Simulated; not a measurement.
`C[SiH2][Se]C` + `C/N=C\[Se]C` → `C[SiH2][Se][Se]C` + `C/C=N/C`  (formal exchange of groups at the Se–C bond)

Program: an electronic-structure code. Geometries: PBE0-D4/def2-TZVP. ΔE: electronic, gas phase. CCSD(T)/CBS is the MP2 limit (def2-TZVPP, def2-QZVPP) plus CCSD(T) − MP2 in def2-TZVPP, frozen cores. Double bonds are as drawn, so ΔE can hold a change between cis and trans. For Se outer-core shells are correlated without core-valence functions, which leaves a few kJ/mol of doubt a bond. Scalar relativity is left out up to krypton. Each species was taken in one conformer, which may not be the lowest.

```json
{"species": "`C[SiH2][Se]C`", "CCSD(T)/CBS(def2) energy (Eh)": "-2770.73796"}
{"species": "`C/N=C\\[Se]C`", "CCSD(T)/CBS(def2) energy (Eh)": "-2573.74817"}
{"species": "`C[SiH2][Se][Se]C`", "CCSD(T)/CBS(def2) energy (Eh)": "-5171.46185"}
{"species": "`C/C=N/C`", "CCSD(T)/CBS(def2) energy (Eh)": "-173.04842"}
```

Problem. Work out ΔE.

Solution. ΔE = (-5171.46185) + (-173.04842) − (-2770.73796) − (-2573.74817) = -0.02414 Eh = -15.1 kcal/mol.

Largest T1 diagnostic among the species: 0.012.

From PBE to PBE0 (25 % exact exchange), in def2-TZVPP and without D4, ΔE moves by −1.4 kcal/mol. In def2-TZVPP, CCSD(T) changes the Hartree–Fock value by +5.3 kcal/mol (the triples alone add +0.9 kcal/mol) and MP2 changes it by +6.0 kcal/mol.

Wall times of runs on species here: PBE0-D4/def2-TZVP vibrational analysis (3 runs), 2 to 2.5 min each. They ran on 2 to 4 threads of Arm Neoverse V1 (where recorded), plus one NVIDIA H100 GPU for one of the runs. Some shared hosts and GPUs; development build.
